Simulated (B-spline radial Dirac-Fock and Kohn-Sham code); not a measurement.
# Cf⁶⁺: non-radiative channels of the M2 vacancy

System: the Cf⁶⁺ ion, configuration [Rn] 5f6.

Level of theory: independent-particle rates on relativistic LDA orbitals of the hole state (multipoles up to L = 3, Coulomb Auger matrix elements, transition energies from Dirac-Fock); an atomic code on a B-spline grid. Kinetic energies are configuration averages from the vacuum level; the two-hole energies are estimated from single-hole states.

| transition | kinetic energy (eV) | width (meV) | share (%) |
| --- | --- | --- | --- |
| M2-M3N4 | 78.25 | 175 | 1.1 |
| M2-M4N2 | 79.16 | 853 | 5.5 |
| M2-M5N1 | 125.5 | 119 | 0.8 |
| M2-M3N5 | 139.9 | 323 | 2.1 |
| M2-M5N2 | 315.3 | 956 | 6.2 |
| M2-M4N3 | 417.9 | 472 | 3.0 |
| M2-M3N6 | 535.4 | 471 | 3.0 |
| M2-M3N7 | 553.0 | 367 | 2.4 |
| M2-M4N4 | 719.1 | 275 | 1.8 |
| M2-M4N5 | 778.4 | 507 | 3.3 |
| M2-M4N6 | 1177.7 | 2690 | 17.4 |
| M2-M4N7 | 1191.9 | 4270 | 27.5 |
| M2-M4O1 | 1316.3 | 214 | 1.4 |
| M2-M4O2 | 1397.0 | 179 | 1.2 |
| M2-M5N6 | 1411.9 | 160 | 1.0 |
| M2-M4O5 | 1619.4 | 114 | 0.7 |
| M2-M5O2 | 1633.6 | 149 | 1.0 |
| M2-M4O6 | 1752.7 | 118 | 0.8 |
| M2-M4O7 | 1754.6 | 196 | 1.3 |
| M2-N2N3 | 3283.7 | 159 | 1.0 |
| M2-N2N4 | 3589.1 | 165 | 1.1 |
| M2-N2N5 | 3643.4 | 253 | 1.6 |
| M2-N2N7 | 4055.6 | 170 | 1.1 |
| M2-N6N7 | 5148.6 | 178 | 1.2 |

Coster-Kronig rates are the weakest part of this model and often come out 1.5 to 2.5 times too large. The listed channels hold 87 % of the non-radiative rate. Summed by principal shells, of 15.5 eV in all: MMN 76.7 %, MMO 9.8 %, MNN 9.0 %, MNO 2.7 %, MMP 1.1 %, MNP 0.3 %.

Values without a named source are computed, but for edge energies of neutral atoms, which are taken from tables.
